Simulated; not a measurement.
Species: Ne+. Configuration: [He] 2s2 2p5 (the NIST ground configuration).

All-electron calculation, Dirac Kohn-Sham, LDA (Slater exchange, Perdew-Wang correlation), spin-unpolarised, spherical densities, point nucleus; open shells fill j = l - 1/2 first. Program: a radial shooting solver on a logarithmic mesh with Libxc functionals.

Energy parts (eV):
total: -3470.642
kinetic: 3466.224
electron-nucleus: -8231.770
Hartree: 1598.204
exchange-correlation: -303.300

Orbitals (lengths in bohr, moments of r in powers of bohr; r(max) is where P^2 peaks):
| orbital | occ. | eigenvalue (eV) | <r> | r(max) |
|---|---|---|---|---|
| 1s1/2 | 2 | -848.3126 | 0.1587 | 0.1030 |
| 2s1/2 | 2 | -55.2892 | 0.8686 | 0.6741 |
| 2p1/2 | 2 | -32.5089 | 0.8820 | 0.5997 |
| 2p3/2 | 3 | -32.3900 | 0.8841 | 0.6010 |

The highest occupied level is 2p3/2 at -32.390 eV. The density falls to 0.001 e/bohr^3 at r = 2.63 bohr. Summed over all electrons, <r^2> = 6.944 bohr^2, which gives a Langevin (diamagnetic) susceptibility term of -5.5 x 10^-6 cm^3/mol.

Cost: the calculation behind this took 0.03 s (wall time) on one thread (processor not recorded).
